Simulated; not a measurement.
Species: CH4Si, charge 0, multiplicity 3. 
Structure (B3LYP-D3(BJ)/def2-TZVP minimum search):
```
C
H 1 1.0836
H 1 1.0868 2 114.52
Si 1 1.8448 2 123.23 3 -180.00
H 4 1.4901 1 111.72 2 -119.30
H 4 1.4901 5 108.22 1 123.40
```
Charge 0, spin multiplicity 3.

Basis-set convergence of Hartree-Fock and CCSD correlation energies (hartree) with the program. Cores are frozen in MP2, double hybrids, RPA and coupled cluster. Open shells: UHF or UKS. Spin-orbit coupling is left out. No relativistic terms.

```csv
basis,functions,E(HF),"E(corr, CCSD)"
def2-SVPD,76,-328.92530,-0.24922
def2-TZVPPD,153,?,?
```

Q: What belongs in the gaps?

A: 
- def2-TZVPPD, E(HF): -329.06991
- def2-TZVPPD, E(corr, CCSD): -0.28850
